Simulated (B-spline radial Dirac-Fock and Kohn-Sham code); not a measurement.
## Compton profile of Fm⁶⁵⁺

System: the Fm⁶⁵⁺ ion in the configuration [Ar] 3d10 4s2 4p5.

Model: the impulse approximation on Dirac-Fock orbitals of the configuration average with a finite nucleus. Program: a B-spline atomic structure program. pz is in atomic units of momentum; subshell profiles are per electron, for a selection of subshells; open shells are spread over both j values by their weights.

```
  pz  J total  J 2p1/2  J 2p3/2   J 3s1/2   J 4p3/2
   0    1.102   0.0111   0.0138    0.0501    0.0588
0.55    1.099   0.0111   0.0138    0.0499    0.0588
0.77    1.097   0.0111   0.0138    0.0497    0.0587
 1.1    1.091   0.0111   0.0138    0.0493    0.0587
 1.5    1.082   0.0111   0.0138    0.0487    0.0586
 2.1    1.063   0.0111   0.0138    0.0474    0.0581
   3    1.024   0.0111   0.0138    0.0448    0.0562
 4.2   0.9528   0.0111   0.0138    0.0403    0.0508
 5.9   0.8324   0.0111   0.0138    0.0327    0.0379
 8.4   0.6668   0.0110   0.0137    0.0215    0.0178
  12   0.5129   0.0109   0.0134   0.00988   0.00678
  16   0.3909   0.0106   0.0126   0.00479   0.00618
  23   0.2203  0.00947   0.0105   0.00397   0.00215
  33   0.1043  0.00715  0.00683   0.00235  0.000497
  46  0.04729  0.00425  0.00322  0.000516  0.000410
  64  0.01981  0.00185  0.00102  0.000127  0.000156
```

J(0) = 1.102. The 4p3/2 subshell gives the largest part, 18 %.

Mean momentum ⟨p⟩ by subshell (a.u.): 1s1/2 132, 2s1/2 46.9, 2p1/2 60.3, 2p3/2 45.7, 3s1/2 23.3, 3p1/2 27.6, 3p3/2 23.4, 3d3/2 27.9, 3d5/2 26.7, 4s1/2 14.3, 4p1/2 16.0, 4p3/2 14.5.

Values without a named source are computed, but for edge energies of neutral atoms, which are taken from tables.
